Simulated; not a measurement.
Values are calculated unless marked as measured or tabulated.
All-electron atom: Db in [Rn] 5f14 6d3 7s2. Code: a radial shooting solver on a logarithmic mesh with Libxc functionals. Model: scalar-relativistic Kohn-Sham, exchange-only LDA, spin-polarised, spherical densities, finite nucleus; open shells are filled with parallel spins first (spin-orbit coupling, left out, can overturn this in heavy ions); Fermi nuclear charge, rms radius 5.96 fm (estimated from 0.836 A^(1/3) + 0.57 fm).

Normalised radial functions P(r) = r R(r), r in bohr:

| r | 7s down |
|---|---|
| 0.00275 | 0.0483 |
| 0.003787 | 0.0496 |
| 0.005215 | 0.0461 |
| 0.007124 | 0.0358 |
| 0.009811 | 0.0160 |
| 0.01351 | -0.0131 |
| 0.01861 | -0.0462 |
| 0.02562 | -0.0696 |
| 0.03501 | -0.0627 |
| 0.04821 | -0.0110 |
| 0.06639 | 0.0663 |
| 0.09143 | 0.0980 |
| 0.1259 | 0.0163 |
| 0.172 | -0.1126 |
| 0.2369 | -0.1013 |
| 0.3262 | 0.0971 |
| 0.4492 | 0.1804 |
| 0.6186 | -0.0563 |
| 0.852 | -0.2888 |
| 1.164 | -0.1504 |
| 1.603 | 0.2598 |
| 2.207 | 0.5741 |
| 3.04 | 0.6052 |
| 4.186 | 0.4279 |
| 5.719 | 0.2138 |
| 7.876 | 0.0689 |
| 10.85 | 0.0131 |

7s down: eigenvalue -4.500 eV, 6 radial nodes at r = 0.0118, 0.0505, 0.131, 0.283, 0.585, 1.32 bohr, <r> = 3.27 bohr, 90 % of the charge inside 4.91 bohr.

Time and hardware: the run behind this took 0.39 s (wall time) on one thread (processor not recorded).
